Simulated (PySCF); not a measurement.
Compound: HCo(CO)4, C4HCoO4 (singlet state).
Structure used (PBE0-D3(BJ)/def2-TZVP), in Å, numbered top down from 1:
```
atom  x, y, z in Å
O1    -0.3988    2.7182   -0.7043
C2    -0.2384    1.6332   -0.4219
Co3    0.0179   -0.0841    0.0202
C4     0.8790    0.1506    1.5634
O5     1.4309    0.2398    2.5513
C6    -1.6836   -0.6124    0.0998
O7    -2.7475   -1.0018    0.1656
C8     0.9715   -0.5937   -1.3978
O9     1.5805   -0.9751   -2.2763
H10    0.2378   -1.4959    0.3787
```

Computed with PySCF at wB97X-D/pcSseg-2, non-relativistic, on one gas-phase PBE0-D3(BJ)/def2-TZVP geometry that isn't relaxed in the solvent. The solvent is an IEF-PCM continuum (Bondi radii, 1.10 Å for H, scaled by 1.2). Only the electrostatic response of the medium enters.

Gas phase at wB97X-D/pcSseg-2: HOMO -9.39 eV, LUMO 0.89 eV, dipole 0.42 D.

Question: What does the continuum do to the energy, the frontier levels and the dipole at wB97X-D/pcSseg-2 in chloroform?

Answer: 
```csv
solvent,ε,E(solvent) − E(gas) (kcal/mol),polarisation term (kcal/mol),distortion of the solute (kcal/mol),HOMO (eV),LUMO (eV),dipole (D)
chloroform,4.711,-1.37,-1.51,0.14,-9.20,1.11,0.51
```

The first energy column is the sum of the next two and covers electrostatics alone.

Note: wB97X-D ran without an empirical dispersion term, which enters the total energy and its gradient alone.
The closed-shell solution of the metal species wasn't tested for stability.

Timing: of two timed runs behind this (wB97X-D/pcSseg-2 NMR shielding; inputs of 10 atoms), the shorter took 75 s of wall time and the longer 78 s, on one thread of AMD EPYC 9R45. The hosts were shared, so the times are rough.
